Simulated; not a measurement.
Correlation energies from several functionals, in hartree. Species: Bi3+ [Hg]; Re [Xe] 4f14 5d5 6s2; Ca+ [Ar] 4s1; Rn [Rn]; Zn2+ [Ar] 3d10. Calculated with a radial shooting solver on a logarithmic mesh with Libxc functionals: non-relativistic Kohn-Sham, PBE, spin-polarised, spherical densities, point nucleus. Every spin shell is full or empty, so the densities are truly spherical. Functionals are evaluated on that one density, not self-consistently.

| functional | Bi3+ | Re | Ca+ | Rn | Zn2+ |
|---|---|---|---|---|---|
| PW92 | -8.5235 | -7.6678 | -1.5363 | -8.9914 | -2.5728 |
| PZ | -8.5314 | -7.6677 | -1.5333 | -9.0018 | -2.5683 |
| Chachiyo | -8.4332 | -7.5774 | -1.5099 | -8.8947 | -2.5341 |
| PBE | -5.0126 | -4.4751 | -0.74949 | -5.3235 | -1.3592 |
| PBEsol | -5.6067 | -5.0207 | -0.87109 | -5.9524 | -1.5542 |
| LYP | -4.4178 | -3.9926 | -0.80439 | -4.6683 | -1.3725 |
| P86 | -5.6298 | -5.0398 | -0.85628 | -5.9824 | -1.5376 |
| PW91 | -5.3799 | -4.8066 | -0.82171 | -5.7063 | -1.4766 |
| OP (B88) | -4.3378 | -3.8993 | -0.77471 | -4.5787 | -1.3342 |
| TPSS | -5.0110 | -4.4725 | -0.75220 | -5.3212 | -1.3623 |
| revTPSS | -5.0505 | -4.5136 | -0.76897 | -5.3668 | -1.3821 |
| SCAN | -5.0389 | -4.5381 | -0.74331 | -5.3452 | -1.3645 |
| r2SCAN | -5.0548 | -4.5552 | -0.75062 | -5.3655 | -1.3716 |
| Tao-Mo | -4.9044 | -4.3703 | -0.69433 | -5.2043 | -1.2967 |

Run times: 5 timed runs behind this took 0.14 to 0.31 s of wall time each (median 0.29 s), on one thread of Intel Xeon Platinum 8488C. The hosts were shared, so the times are rough.
